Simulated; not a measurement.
`[Cl][Zn][Br]` and `[Cl][Zn][Cl]` differ in one atom or group.

PBE0-D4/def2-TZVP geometries, multiplicity 1.

Outer-core shells of Br are correlated without core-valence functions. Scalar relativity is left out up to krypton. Spin–orbit coupling is left out.

| property | `[Cl][Zn][Br]` |
| --- | --- |
| HOMO–LUMO gap (ωB97M-V/def2-TZVPP) / eV | 11.04 |
| HOMO energy (ωB97M-V/def2-TZVPP) / eV | -10.95 |
| HOMO–LUMO gap (PBE0/def2-TZVPP) / eV | 7.03 |
| vertical ionisation energy (CCSD(T)/def2-TZVPP) / eV | 11.14 |
| HOMO energy (PBE0/def2-TZVPP) / eV | -8.74 |
| size of the dipole moment (ωB97M-V/def2-TZVPP) / D | 0.24 |

Task: Give the same properties after the change, and the shifts. (Best estimate.)

Result: the program gave:
```tsv
property	`[Cl][Zn][Cl]`	shift
HOMO–LUMO gap (ωB97M-V/def2-TZVPP) / eV	11.58	0.54
HOMO energy (ωB97M-V/def2-TZVPP) / eV	-11.41	-0.46
HOMO–LUMO gap (PBE0/def2-TZVPP) / eV	7.51	0.48
vertical ionisation energy (CCSD(T)/def2-TZVPP) / eV	11.78	0.64
HOMO energy (PBE0/def2-TZVPP) / eV	-9.15	-0.41
size of the dipole moment (ωB97M-V/def2-TZVPP) / D	0.00	-0.24
```

With PBE0 the HOMO falls by 0.41 eV and the LUMO rises by 0.07 eV, so the gap widens by about 0.48 eV. PBE moves the HOMO by -0.29 eV and ωB97M-V by -0.46 eV.

Wall times of runs on species here (3 atoms): PBE0-D4/def2-TZVPP single point (2 runs), 1.1 to 1.6 s each; B97M-V/def2-TZVPP single point (2 runs), 2.3 to 3.8 s each; PBE0-D4/def2-TZVP relaxation (2 runs), 3.9 to 7 s each; PBE0-D4/def2-TZVP vibrational analysis (2 runs), 5.5 to 23 s each. They ran on 4 threads of Arm Neoverse V2. The hosts were shared with other jobs. The program was a development build.
